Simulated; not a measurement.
Relaxations of different proposals for one formula. C2H8F2Si2, drawn as F[SiH2]CC[SiH2]F. Multiplicity 1 throughout.

Atoms are numbered as in this geometry, which each start damages in one way:

```xyz
14

F      2.2986    -0.9311     1.3386
Si     1.6545     0.5356     0.8116
C      0.7223     0.2756    -0.8001
C     -0.3722    -0.7907    -0.6885
Si    -1.8978    -0.1775     0.2230
F     -2.4890     1.2114    -0.5287
H      0.7527     1.0758     1.8387
H      2.7468     1.4936     0.5867
H      1.4633    -0.0532    -1.5589
H      0.2939     1.2423    -1.1401
H     -0.6942    -1.0785    -1.7115
H      0.0181    -1.7013    -0.1863
H     -1.5668     0.1222     1.6232
H     -2.9299    -1.2241     0.1922
```
Charge 0, spin multiplicity 1.

Calculation: PBE/def2-TZVP, restricted.

|  | start | first stationary point | final structure | point group | ΔE (kcal/mol) |
|---|---|---|---|---|---|
| A | bond C4-H12 stretched by 0.5 A | minimum | same bonds | C2 | 0.0 |
| B | all coordinates scaled by 1.40 | minimum | same bonds | C2 | 0.0 |
| C | H8 moved onto C3 | minimum of the loosely bound pieces | complex of C2H7FSi + FHSi (closest contact Si···H 2.3 Å), CC[SiH2]F.F[SiH] | C1 | 41.6 |
| D | all coordinates scaled by 1.20 | minimum | same bonds | C2 | 0.0 |
| E | all coordinates scaled by 0.85 | minimum | same bonds | C2 | 0.0 |
| F | positions of Si2 and C4 exchanged | minimum | FCC[SiH2][SiH2]F | C1 | 45.2 |
| G | every atom displaced at random, sigma 0.10 A | minimum | same bonds | C2 | 0.0 |

ΔE is the electronic energy of the final structure above the lowest one found. Bonds are judged by distance (1.2 times the sum of covalent radii, 1.32 for bridging hydrogen, 1.5 where pieces are held stiffly; atoms across a flat four-ring of two O, N, S or halogen bridges, and doubly bridged s-block atoms, are not joined). These are local relaxations, not a global search.
C: Distances between the pieces and their soft modes are only loosely converged.
